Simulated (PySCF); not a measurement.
Choosing a molecule for a target property.

Species are written as SMILES; each is one conformer at its optimised geometry, gas phase, non-relativistic unless stated; the electronic structure was computed with PySCF and density fitting.

The conformers computed, where there is a choice (atom-mapped SMILES and torsion angles):
- `[CH3:1][C@@H:2]1[CH2:3][CH2:4][Si@@H:5]1[CH2:6][Cl:7]`: C4–Si5–C6–Cl7 -174°
- `[CH3:1][CH2:2]/[CH:3]=[CH:4]/[S:5]([CH3:6])(=[O:7])=[O:8]`: C1–C2–C3–C4 123°, C3–C4–S5–C6 111°
- `[O:1]=[c:2]1[cH:3][c:4]([S:5][SiH3:6])[cH:7][cH:8][o:9]1`: C3–C4–S5–Si6 4°
- `[CH3:1][PH:2][c:3]1[cH:4][cH:5][cH:6][n:7][cH:8]1`: C1–P2–C3–C4 123°

The conformers of `NC[SiH]1NCCN1` aren't listed.

(1) Wanted: dipole moment below 2 D (PBE0/def2-SVPD) and HOMO–LUMO gap above 7 eV (PBE0/def2-SVPD), at GFN2-xTB geometries. Which candidate meets both?
A. `C[C@@H]1CC[Si@@H]1CCl`
B. `CPC1=CC=CN=C1`
C. `O=C1C=C(S[SiH3])C=CO1`
D. `CC/C=C/S(C)(=O)=O`
E. `Cc1cc(C)pcn1`

(2) Wanted: electronic spatial extent ⟨r²⟩ about the centre of nuclear charge between 1300 bohr² and 1500 bohr² (PBE0/def2-SVPD) and smallest rotational constant above 0.7 GHz (GFN2-xTB), at GFN2-xTB geometries. Which candidate meets both?
A. `C[C@@H]1CC[Si@@H]1CCl`
B. `C(/CC)=C\S(=O)(C)=O`
C. `c1(C)pcnc(C)c1`
D. `O=c1cc(S[SiH3])cco1`

(3) Wanted: lowest singlet excitation between 5.7 eV and 6.2 eV (TDDFT PBE0/def2-SVPD) and lowest triplet excitation (Tamm–Dancoff) above 4.2 eV (TDA PBE0/def2-SVPD), at GFN2-xTB geometries. Which candidate meets both?
A. `CC/C=C/S(C)(=O)=O`
B. `CC1=CC(C)=PC=N1`
C. `O=c1cc(S[SiH3])cco1`
D. `CPc1cccnc1`
E. `C[C@@H]1CC[Si@@H]1CCl`
F. `[SiH]1(NCCN1)CN`

(4) Wanted: static isotropic polarisability above 94 au (PBE0/def2-SVPD) and HOMO energy above -7.3 eV (PBE0/def2-SVPD), at GFN2-xTB geometries. Which candidate meets both?
A. `Cc1cc(C)pcn1`
B. `C[C@@H]1CC[Si@@H]1CCl`
C. `C(=C\CC)/S(=O)(=O)C`
D. `NC[SiH]1NCCN1`

Answers

(1) A. Computed values:
| species | dipole moment | HOMO–LUMO gap |
| --- | --- | --- |
| C[C@@H]1CC[Si@@H]1CCl | 1.91 D | 7.67 eV |
| CPC1=CC=CN=C1 | 2.25 D | 5.84 eV |
| Cc1cc(C)pcn1 | 2.45 D | 5.40 eV |
| O=C1C=C(S[SiH3])C=CO1 | 4.28 D | 5.11 eV |
| CC/C=C/S(C)(=O)=O | 5.33 D | 7.30 eV |

(2) A. Computed values:
| species | electronic spatial extent ⟨r²⟩ about the centre of nuclear charge | smallest rotational constant |
| --- | --- | --- |
| c1(C)pcnc(C)c1 | 1151 bohr² | 1.018 GHz |
| C[C@@H]1CC[Si@@H]1CCl | 1375 bohr² | 0.866 GHz |
| C(/CC)=C\S(=O)(C)=O | 1536 bohr² | 0.809 GHz |
| O=c1cc(S[SiH3])cco1 | 1868 bohr² | 0.564 GHz |

(3) A. Computed values:
| species | lowest singlet excitation | lowest triplet excitation (Tamm–Dancoff) |
| --- | --- | --- |
| CC1=CC(C)=PC=N1 | 3.87 eV | 3.17 eV |
| O=c1cc(S[SiH3])cco1 | 4.42 eV | 2.93 eV |
| CPc1cccnc1 | 4.72 eV | 3.95 eV |
| [SiH]1(NCCN1)CN | 5.31 eV | 5.02 eV |
| CC/C=C/S(C)(=O)=O | 6.00 eV | 4.41 eV |
| C[C@@H]1CC[Si@@H]1CCl | 6.38 eV | 5.81 eV |

(4) A. Computed values:
| species | static isotropic polarisability | HOMO energy |
| --- | --- | --- |
| NC[SiH]1NCCN1 | 83.9 au | -6.18 eV |
| C(=C\CC)/S(=O)(=O)C | 89.7 au | -8.23 eV |
| C[C@@H]1CC[Si@@H]1CCl | 97.8 au | -7.60 eV |
| Cc1cc(C)pcn1 | 102.7 au | -6.94 eV |

Time and hardware: 6 timed runs behind this (TDDFT PBE0/def2-SVPD; inputs of 15 to 18 atoms) took 35 s to 2.4 min of wall time each (median 41 s), on one thread of Arm Neoverse V1 or Arm Neoverse V2 (where recorded). Some hosts were shared, so the times are rough.
